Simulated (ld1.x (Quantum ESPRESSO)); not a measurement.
# Building the TM potential for Ag (Z = 47) (PBE, scalar-relativistic).

silver (Ag), norm-conserving Troullier–Martins (Kleinman–Bylander form), made with ld1.x (Quantum ESPRESSO) 7.5 (PBE, scalar-relativistic). Core [Ar] 3d10 4s2, reference 4p6 4d10 5s1 5p0. Waves: 4p (bound): rc 0.95 bohr; 4d (bound): rc 1.45 bohr; 5s (bound): rc 2.40 bohr. Local part: the s channel. Core correction: Bessel-smoothed model core, default radius (core density twice the valence density).

All-electron outer shells of the reference configuration (PBE, scalar-relativistic, ld1.x):

```
shell  level (eV)  outermost node (bohr)  outermost maximum (bohr)
   3d     -358.48                      –                      0.27
   4s      -95.05                   0.44                      0.82
   4p      -58.57                   0.44                      0.87
   4d       -7.44                   0.43                      1.04
   5s       -4.40                   1.11                      2.49
   5p       -0.74                   1.25                      3.86
```

Calculated quality:

```
Cutoffs needed           : 160 Ry and 200 Ry (the cutoffs (Ry, on a coarse ladder) from which the occupation-weighted sum of valence levels, in a spherical-Bessel basis at the reference potential, stays within 10 and 1 mRy of its value at 400 Ry)
Ghost test               : no extra level below or beside the all-electron valence levels (p, d, s, f tested) (spherical-Bessel basis up to 400 Ry, 20 bohr box)
Largest excitation error : -1104 meV (all-electron minus pseudo) for 4p6 4d7 5s0 5p0, out of 7 test configurations
```

Generation and tests took about 2.5 s on one core of a shared server CPU.
